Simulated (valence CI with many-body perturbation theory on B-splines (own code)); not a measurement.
## Pa LXXVII: key properties

Level of theory: relativistic CI+MBPT: five valence electrons over a frozen Dirac-Fock core [Ne], a basis of 9 s, 9 p, 8 d, 6 f, 3 g, 1 h functions for each j, with the one-electron correlation potential Σ1 (screened to all orders), the two-electron term Σ2, the three-electron term Σ3, Breit, model QED; selected single and double excitations, second order for the rest, scaled by the run's own slope (own B-spline code, finite nucleus).

The last digits are not significant, and no measured levels were compared; by estimate large intervals hold to a few tenths of a per cent, small ones and those within an open d or f shell to about a per cent. Among the levels kept, up to 1200 cm⁻¹ of a level comes from second order outside the variational space, and about a tenth of that is noise between levels of different J, which matters for small intervals.

Levels are named by their leading jj configuration (3d3/2^4 stands for four electrons in 3d with j = 3/2), which in mixed levels can hold well under half, so a name can repeat and another be missing.

Rates and lifetimes use the calculated energies. Strong lines usually hold to 10 to 20 %, long lifetimes can be off by a factor of two.

(1) What is the ground level?

(2) Among levels below 119.19 Ry, which E1 lines absorb most strongly from the ground level?

(3) How well does LS coupling describe the low levels?

(4) What is the ionisation energy?

(5) Name the longest-lived excited levels whose lifetime is computed, and their main decay.

(6) What are the static dipole polarisabilities of the lowest levels?

(7) Where does the other parity begin?

Results:

(1) (3s^2 3p1/2^2 3p3/2) J=3/2, composition 49 % 3s²3p³ ²P° + 27 % 3s²3p³ ²D° + 23 % 3s²3p³ ⁴S°, g = 1.322.

(2) to (3s^2 3p1/2 3p3/2 3d3/2) J=3/2 at 0.9284 nm, f = 0.521; to (3s^2 3p1/2 3p3/2 3d3/2) J=5/2 at 0.9433 nm, f = 0.371; to (3s^2 3p1/2 3p3/2 3d3/2) J=1/2 at 0.9312 nm, f = 0.175.

(3) Among the lowest 20 levels the leading LS term, summed over configurations, holds 54 % on average. For single configurations the figures are 51 % in LS and 92 % in jj coupling. Terms mix most in the J = 3/2 level at 92.97 Ry, where the leading one holds 26 %.

(4) 9949.4 eV; NIST lists 9950 ± 110 eV (theoretical).

(5) (3s^2 3p1/2 3p3/2 3d5/2) J=9/2 at 109.18 Ry lives 3.71 ns, mostly by E2 to (3s^2 3p1/2^2 3d5/2) J=5/2.

(6) (3s^2 3p1/2^2 3p3/2) J=3/2 0.000900 (tensor 5.9e-05) bohr³, of which the core gives 1.69e-05.

(7) At (3s^2 3p1/2^2 3d3/2) J=3/2, 22.08 Ry.

Time and hardware: the run behind this took 35 s of wall time on one thread of Arm Neoverse V1. The host was shared with other jobs, which can slow a run.
